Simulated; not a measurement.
Reactions of `FB(F)O[SiH3]`.

Isolated molecules relaxed with PBE0-D4/def2-TZVP; ΔE leaves out vibrations. CCSD(T)/CBS adds triple-zeta CCSD(T) − MP2 to the extrapolated MP2 energy (def2 sets, frozen cores). This one scheme is used for every species, atoms too. Functionals use def2-TZVPP. No spin–orbit coupling; open shells (•) take unrestricted orbitals. Spin–orbit coupling would lower the free atoms: a little for B, F, O, Si. Bonds to Ga, Mg, Se are less sure, by a few kJ/mol each and by 10 to 20 or more in all where they break to atoms, as the def2 sets lack core-valence functions. Scalar relativity is left out up to krypton. Each species was taken in one conformer, which may not be the lowest.

```json
{"reaction": "`FB(F)O[SiH3]` + `N=C1C[SiH2]1` → `[SiH3]/N=C1\\C[SiH2]1` + `OB(F)F`", "ωB97M-V (eV)": "0.54", "PBE0-D4 (eV)": "0.47", "HF/CBS(def2) (eV)": "0.71", "CCSD/CBS(def2) (eV)": "0.58"}
{"reaction": "`FB(F)O[SiH3]` + H₂ → `FBO[SiH3]` + H–F", "ωB97M-V (eV)": "1.27", "PBE0-D4 (eV)": "1.21", "HF/CBS(def2) (eV)": "1.28", "CCSD/CBS(def2) (eV)": "1.19"}
{"reaction": "`FB(F)O[SiH3]` + `CCBS` → `CCBS[SiH3]` + `OB(F)F`", "ωB97M-V (eV)": "0.38", "PBE0-D4 (eV)": "0.27", "HF/CBS(def2) (eV)": "0.60", "CCSD/CBS(def2) (eV)": "0.41"}
{"reaction": "`FB(F)O[SiH3]` + `C=C(C)CO` → `OCB(F)O[SiH3]` + `C=C(C)F`", "ωB97M-V (eV)": "1.70", "PBE0-D4 (eV)": "1.70", "HF/CBS(def2) (eV)": "1.87", "CCSD/CBS(def2) (eV)": "1.83"}
{"reaction": "`FB(F)O[SiH3]` → B• + 2 F• + 3 H• + O• + Si•", "ωB97M-V (eV)": "34.30", "PBE0-D4 (eV)": "33.84", "HF/CBS(def2) (eV)": "26.29", "CCSD/CBS(def2) (eV)": "33.81"}
{"reaction": "`FB(F)O[SiH3]` + `N#[C][Ga]([Cl])[Cl]` → `N#CB(F)F` + `[SiH3][O][Ga]([Cl])[Cl]`", "ωB97M-V (eV)": "0.71", "PBE0-D4 (eV)": "0.69", "HF/CBS(def2) (eV)": "0.78", "CCSD/CBS(def2) (eV)": "0.70"}
{"reaction": "`FB(F)O[SiH3]` + `C[O][Mg][F]` → `[F][Mg][O][SiH3]` + `COB(F)F`", "ωB97M-V (eV)": "-0.39", "PBE0-D4 (eV)": "-0.38", "HF/CBS(def2) (eV)": "-0.38", "CCSD/CBS(def2) (eV)": "-0.41"}
{"reaction": "`FB(F)O[SiH3]` + CH₄ → `CB(F)O[SiH3]` + H–F", "ωB97M-V (eV)": "1.42", "PBE0-D4 (eV)": "1.37", "HF/CBS(def2) (eV)": "1.65", "CCSD/CBS(def2) (eV)": "1.38"}
{"reaction": "`FB(F)O[SiH3]` + H₂Se → `FB(F)[SeH]` + `O[SiH3]`", "ωB97M-V (eV)": "0.84", "PBE0-D4 (eV)": "0.77", "HF/CBS(def2) (eV)": "1.08", "CCSD/CBS(def2) (eV)": "0.85"}
{"reaction": "`FB(F)O[SiH3]` → `[O]B(F)F`• + `[SiH3]`•", "ωB97M-V (eV)": "5.64", "PBE0-D4 (eV)": "5.36", "HF/CBS(def2) (eV)": "4.29", "CCSD/CBS(def2) (eV)": "5.63"}
```

(1) Give the CCSD(T)/CBS values in the same order. (Estimate.)

Largest T1 diagnostic: 0.015, for `[SiH3]`•.

## Answers

(1) The program gave: 0.55, 1.19, 0.37, 1.82, 34.24, 0.68, -0.42, 1.36, 0.81, 5.72 eV.

Wall-clock times of runs on species here (2 to 14 atoms): PBE0-D4/def2-TZVPP single point (25 runs), 0.05 to 4.5 s each on 2 to 4 threads; B97M-V/def2-TZVPP single point (22 runs), 0.15 to 11 s each on 2 to 4 threads; wB97M-V/def2-TZVPP single point (25 runs), 0.15 to 17 s each on 2 to 4 threads; PBE0-D4/def2-TZVP relaxation (25 runs), 0.15 s to 3.3 min each on 2 to 4 threads; CCSD(T)/def2-TZVPP single point (25 runs), 0.1 s to 15 min each on 2 to 4 threads, plus one NVIDIA H100 GPU for 3 of the runs; PBE0-D4/def2-TZVP vibrational analysis (22 runs), 0.15 s to 4.3 min each on 2 to 4 threads. They ran on various AMD EPYC, Arm Neoverse and Intel Xeon processors (where recorded). Some hosts and some GPUs were shared, so the times are rough. The program was a development build.
